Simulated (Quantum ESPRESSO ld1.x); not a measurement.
Task: These are the eigenvalues of the occupied orbitals of an atom or ion with whole-number occupations (hartree). All-electron calculation, scalar-relativistic Kohn-Sham, revPBE, spin-unpolarised, spherical densities, point nucleus. Program: ld1.x of Quantum ESPRESSO 7.5.

orbital  eigenvalue
1s         -5012.55
2s         -977.200
2p         -794.689
3s         -266.756
3p         -216.879
3d         -178.178
4s         -85.0223
4p         -68.7301
4d         -53.9533
4f         -38.8842
5s         -33.8434
5p         -28.3414
5d         -22.8877

Which element is it, and in what charge state? The configuration may be excited.

Result: Z = 98, californium, charge +23: Cf23+ in [Xe] 4f14 5d7. The list shows which subshells hold electrons but not how many an open one holds; the 1s level, -5012.5 hartree, gives Z - s = 100.1 by -(Z - s)^2/2, which with screening and relativity narrows Z to a few neighbours, and the depths of the outer levels then fix element, charge and occupations together.

Run time: the calculation behind this needed 0.86 s of wall time on one thread of Intel Xeon at 2.6 GHz. The host was shared with other jobs, which can slow a run.
